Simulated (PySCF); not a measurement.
## Property card for [W(NCS)(CO)5]- (`[O+]#[C-]->[W-](<-[C-]#[O+])(<-[C-]#[O+])(<-[C-]#[O+])(<-[C-]#[O+])[N]=C=S`)

[W(NCS)(CO)5]-, C6NO5SW (charge -1 and singlet state).
Cartesian coordinates in Å at the PBE0-D3(BJ)/def2-SVP level; atoms count from 1:
```
atom  x, y, z in Å
W1     0.0016    0.0005   -0.3442
N2     0.0002   -0.0042    1.8301
C3    -0.0087   -0.0125    3.0103
S4    -0.0210   -0.0237    4.6319
C5    -0.0005    0.0000   -2.3389
O6    -0.0023   -0.0035   -3.5013
C7     2.0623   -0.0206   -0.3750
O8     3.2094   -0.0348   -0.4515
C9    -2.0594    0.0203   -0.3694
O10   -3.2068    0.0327   -0.4395
C11    0.0209    2.0610   -0.3655
O12    0.0310    3.2088   -0.4289
C13   -0.0177   -2.0603   -0.3709
O14   -0.0284   -3.2075   -0.4440
```

PBE0-D3(BJ)/def2-SVP geometry optimisation, gas phase, def2 core potentials past Kr (PySCF):

| Quantity | Value |
| --- | --- |
| Point group | C4v |
| Rotational constants A, B, C | 0.586, 0.321, 0.321 GHz |

PBE0/def2-SVPD ground state and vertical TDDFT (core frozen in the response) (PySCF):

| Item | Value |
| --- | --- |
| HOMO energy | -2.53 eV |
| LUMO energy | 1.35 eV |
| HOMO–LUMO gap | 3.88 eV |
| Lowest singlet excitation | 2.86 eV (433 nm, f = 0.025 summed over 2 states within 0.01 eV) |
| Strongest line among the 10 lowest singlet transitions | S1/S2 at 2.86 eV (433 nm, f = 0.025 summed over these states) |
| Lowest triplet excitation (Tamm–Dancoff) | 2.47 eV |
| Static isotropic polarisability | 193.5 au |

From B3LYP/pcSseg-1 (def2-TZVP on W) ground state and GIAO shieldings (PySCF):

| Property | Result |
| --- | --- |
| 13C chemical shifts (computed TMS as zero) by class | 218.4 (C5), 212.8 (C7/C9/C11/C13), 150.0 (C3) ppm |

Monoisotopic mass of the ion (most abundant isotopes, electron mass counted): 381.9012 u.

The polarisability is 28.67 Å³ as a volume (1 au = 0.148185 Å³). The rotational constants are those of a prolate symmetric top. The 10 singlets span 2.86 to 3.96 eV, and their oscillator strengths add up to 0.05. S1 lies 1.02 eV below the HOMO–LUMO gap. 6 of the 10 computed singlets lie in the visible range (750 to 380 nm, 1.65 to 3.26 eV), with an oscillator strength of 0.046 in sum. The principal polarisabilities are 174.7, 174.9 and 230.9 au; their mean is the isotropic value. The vertical singlet–triplet gap S1 − T1 is 0.39 eV (TDDFT singlet less Tamm–Dancoff triplet).

Atoms past krypton carry effective core potentials; spin–orbit coupling is left out. The geometry's basis has no diffuse functions, a weakness for an anion. Atoms bound to W lack the heavy atom's spin–orbit term in their shielding, so their NMR values are less reliable. No diffuse functions stand in pcSseg-1 (def2-TZVP on W), which bears on an anion's orbital energies.

For the geometry optimisation (PBE0-D3(BJ)/def2-SVP), hardware: one thread, Arm Neoverse V2 (aarch64), shared host. Cost: 5.0 min wall, 1.4 GiB resident at most.
